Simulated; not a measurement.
Saddle point of C2H9AlFN, closed shell (C₂H₆AlF ([CH3][Al]([CH3])[F]) + NH₃ → CH₅AlFN ([CH3][Al]([NH2])[F]) + CH₄; bonds formed: C2–H5; dative contacts that become bonds: Al1–N6; bonds broken: Al1–C2, H5–N6), PBE0-D4/def2-TZVP structure:

```
14
angstrom
Al -0.2593 0.6603 0.0623
C 1.5130 -0.4723 0.5162
C -0.7032 0.4885 -1.8205
F -0.0543 2.1576 0.7617
H 0.2371 -0.7071 1.1087
N -1.0787 -0.5059 1.3140
H 2.0172 -0.7161 1.4553
H 2.0412 0.4239 0.1571
H 1.7033 -1.2731 -0.2007
H -1.6409 1.0024 -2.0543
H -0.8192 -0.5571 -2.1215
H 0.0691 0.9266 -2.4595
H -1.7010 -1.2548 1.0443
H -1.3242 -0.1728 2.2367
```

Energies are electronic, without zero-point energy. Barriers and step energies count from the start structure reached by relaxing down the imaginary mode; all methods use the PBE0-D4 structures, on which another method's saddle can fall below an end. Basis: def2-TZVPP, with def2-QZVPP for the basis limit; cores frozen in the correlated methods. B3LYP uses VWN-RPA correlation. Extrapolation: Hartree–Fock as exp(−7.88 √X), correlation as X^−2.97.

```csv
method,barrier (eV),step energy (eV)
SPW92,1.015,0.251
PBE-D4,1.204,0.123
BLYP-D4,1.314,0.001
r2SCAN-D4,1.281,0.128
B97M-V,1.450,0.095
PBE0-D4,?,0.170
B3LYP-D4,1.420,0.049
r2SCAN0-D4,1.391,0.160
BHLYP-D4,?,0.089
CAM-B3LYP-D4,1.460,0.079
wB97X-V,1.482,0.129
wB97M-V,1.470,0.121
B2PLYP,1.463,0.056
PBE-QIDH,1.452,0.176
RPA on PBE,1.509,0.115
HF,?,0.016
MP2,1.443,0.105
CCSD,1.593,0.114
CCSD(T),1.516,0.125
```

Fill in the withheld barriers. (To be estimated.)

The calculation gives: BHLYP-D4 1.598; PBE0-D4 1.348; HF 1.963 eV. Each is the energy of the saddle less that of the start structure, by the same method.

For comparison, the barrier by CCSD(T) at an estimated basis limit (MP2 extrapolated from triple and quadruple zeta, plus CCSD(T) − MP2 in triple zeta) is 1.495 eV.

T1 diagnostic: at most 0.011. The start structure is not quite a true minimum (one mode of 31i cm⁻¹).

The step is the kind of exchange with an N–H group that builds nitride films in atomic layer and chemical vapour deposition.

Labels in which every atom is bracketed show which atoms are joined, not bond orders.

For scale, one of the runs: CCSD(T)/def2-TZVPP, 292 basis functions, launched by `dft run in.yaml --threads 8 --pin off --events-out ev --progress --plain --max-ram 19148MiB`. Time: 2.5 min of wall clock on 8 CPU threads of an Arm Neoverse V1; the host was shared. Peak host memory: 9.5 GiB.
